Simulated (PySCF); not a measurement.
Ions at one geometry of [Au(HCN)2]+

PySCF 2.14.0, RKS TPSS, Au def2-SVP with ECP60, N def2-SVP, C def2-SVP, H def2-SVP; non-relativistic Hamiltonian with scalar-relativistic core potentials where named; density fitting; no spin-orbit coupling; singlets restricted, open shells unrestricted. The geometry is relaxed for charge +1, singlet, vacuum:

```xyz
7

Au    0.0000    0.0000    0.0000
N     0.0000    0.0000    1.9769
C     0.0000    0.0000    3.1332
H     0.0000    0.0000    4.2207
N     0.0000    0.0000   -1.9769
C     0.0000    0.0000   -3.1332
H     0.0000    0.0000   -4.2207
```

Energies count from the relaxed state; an electron taken off or put on is at rest in vacuum. Charges and spins are Mulliken's.

```
                     state  energy (eV)  spin squared  charge on Au1 (e)  spin on Au1 (e)  dipole about the centre of mass (D)
charge +1, singlet, vacuum         0.00          0.00               0.39             0.00                                 0.00
charge +2, doublet, vacuum        15.30          0.75               1.06             0.94                                 0.00
```

Task: What does the state charge 0, doublet, vacuum give?

Result: energy (eV) -4.17, spin squared 0.75, charge on Au1 (e) 0.10, spin on Au1 (e) 0.16, dipole about the centre of mass (D) 0.00.

With an electron taken off (doublet) the charges change, summed by element, by Au +0.68 e, N -0.08 e, C +0.29 e, H +0.11 e. The vertical ionisation energy is 15.30 eV, against −ε(HOMO) = 11.78 eV of the relaxed state. The level lies 3.5 eV too high, as is usual for semilocal functionals and global hybrids, which keep a self-interaction error.

With an electron put on (doublet) the charges change, summed by element, by Au -0.29 e, N -0.11 e, C -0.45 e, H -0.15 e. The vertical electron affinity is 4.17 eV, against −ε(LUMO) = 6.70 eV of the relaxed state.

Open shells may have lower solutions than those found.

No frequency check is given that shows the relaxed geometry to be a minimum. No other spin state of this charge was computed.

Timing: 4 timed runs behind this (inputs of 7 atoms) took 4.3 to 19 s of wall time each, on 2 threads of Arm Neoverse V2. The hosts were shared, so the times are rough.
